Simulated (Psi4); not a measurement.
silicon monoxide (OSi), singlet, geometry from GFN2-xTB.

The Psi4 input:
```
memory 2 GB

molecule {
0 1
  Si   -0.00000000   -0.00000000   -0.54858235
  O     0.00000000    0.00000000    0.96001912
}

set basis def2-svp

energy('ccsd(t)')
print_variables()
```

Task: Give the nuclear repulsion energy at the level CCSD(T)/def2-SVP (Psi4 1.11).

Result: 39.2866 Eh

Task: What number of basis functions does CCSD(T)/def2-SVP give?

Result: 32

Task: Give the coupled-cluster correlation energy (without the perturbative part) at the level CCSD(T)/def2-SVP.

Result: -0.2871 Eh

Task: Estimate the MP2 correlation energy that CCSD(T)/def2-SVP returns for this input.

Result: -0.2820 Eh

Task: Estimate the total energy that CCSD(T)/def2-SVP returns for this input.

Result: -363.9340 Eh
